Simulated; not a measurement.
Reactions of C2H6ClNOSi (`C=C[Si](N)(O)Cl`).

Isolated molecules relaxed with PBE0-D4/def2-TZVP; ΔE leaves out vibrations. CBS: MP2 limit from def2 TZ/QZ plus the TZ coupled-cluster correction, frozen cores. This one scheme is used for every species. For Br outer-core shells are correlated without core-valence functions, which leaves a few kJ/mol of doubt a bond. Scalar relativity is left out up to krypton. Each species was taken in one conformer, which may not be the lowest.

```csv
reaction,MP2/CBS(def2) (kJ/mol),CCSD(T)/CBS(def2) (kJ/mol)
`C=C[Si](N)(O)Cl` + silanol → `C=C[Si](O)(Cl)O[SiH3]` + NH₃,-69,-70
`C=C[Si](N)(O)Cl` + NH₃ → `C=C[Si](N)(N)Cl` + H₂O,35,37
`C=C[Si](N)(O)Cl` + CH₃OH → `C=C[Si](N)(Cl)OC` + H₂O,-9,-7
`C=C[Si](N)(O)Cl` + ethane → `CC[Si](N)(O)Cl` + ethylene,4,3
`C=C[Si](N)(O)Cl` → `NC(=O)[SiH2]CCl`,353,342
`C=C[Si](N)(O)Cl` + H–F → `C=C[Si](N)(O)F` + HCl,-41,-48
`C=C[Si](N)(O)Cl` + CH₄ → `C=C[Si](C)(N)O` + HCl,122,116
`C=C[Si](N)(O)Cl` + HBr → `N[Si](O)(Cl)Br` + ethylene,-95,-90
`C=C[Si](N)(O)Cl` + H₂ → `N[SiH](O)Cl` + ethylene,-7,-13
`C=C[Si](N)(O)Cl` + HCl → `C=C[Si](O)(Cl)Cl` + NH₃,-45,-40
```

Largest T1 diagnostic: 0.014, for `NC(=O)[SiH2]CCl`.

Wall-clock times of runs on species here: PBE0-D4/def2-TZVP vibrational analysis (16 runs), 0.15 s to 3.8 min each. They ran on 2 to 4 threads of AMD EPYC 7R13 (where recorded), plus one NVIDIA H100 GPU for 3 of the runs. Some shared hosts and GPUs; development build.
